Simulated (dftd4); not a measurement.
C$_{2}$HCl$_{2}$, charge +1, singlet, geometry from GFN2-xTB (a state made from the parent by changing its charge); D4 for blyp (dftd4).

Here is a job for dftd4.
```
$ dftd4 mol.xyz --func blyp --charge 1 --json dftd4.json --noedisp --grad

# file mol.xyz
5

Cl     2.12804866    -0.17491838     0.03181519
C      0.62387817     0.20128177     0.02174947
C     -0.59492509     0.60303816     0.01836077
Cl    -2.09549450    -0.20869094    -0.05006464
H     -0.72713936     1.69543894     0.06957912
```

Q: Write the output that dftd4 gives for this input, abridged.

A: 
```
                    ____  _____ _____     ____  _  _
      -------------|  _ \|  ___|_   _|---|  _ \| || |------------
     |             | | | | |_    | | ___ | | | | || |_           |
     |             | |_| |  _|   | ||___|| |_| |__   _|          |
     |             |____/|_|     |_|     |____/   |_|            |
     |             ===================================           |
     |            E. Caldeweyher, S. Ehlert & S. Grimme          |
     |          Mulliken Center for Theoretical Chemistry        |
     |                    University of Bonn                     |
      -----------------------------------------------------------

Rational (Becke-Johnson) damping: blyp-D4-ATM
---------------------
  s6         1.0000
  s8         2.3408
  s9         1.0000
  a1         0.4449
  a2         4.0933
 alp        16.0000
--------------------

Dispersion energy:      -8.0653176189217E-03 Eh

Gradient norm:           1.1400046121010E-03 Eh/a0
--------------------------------------------------
     #    Z           dE/dx      dE/dy      dE/dz
--------------------------------------------------
     1   17 Cl    7.744E-04 -1.268E-04  8.473E-06
     2    6 C     2.856E-04 -1.486E-06  5.351E-06
     3    6 C    -2.656E-04  6.484E-05 -1.855E-06
     4   17 Cl   -7.017E-04 -7.797E-05 -1.716E-05
     5    1 H    -9.263E-05  1.414E-04  5.196E-06
--------------------------------------------------

Virial:
--------------------------------------------------
      component           x          y          z
--------------------------------------------------
          x       6.656E-03 -4.701E-04  1.033E-04
          y      -4.701E-04  5.990E-04  2.054E-05
          z       1.033E-04  2.054E-05  2.972E-06
--------------------------------------------------

[Info] Dispersion results written to 'dftd4.txt'
[Info] JSON dump of results written to 'dftd4.json'
```
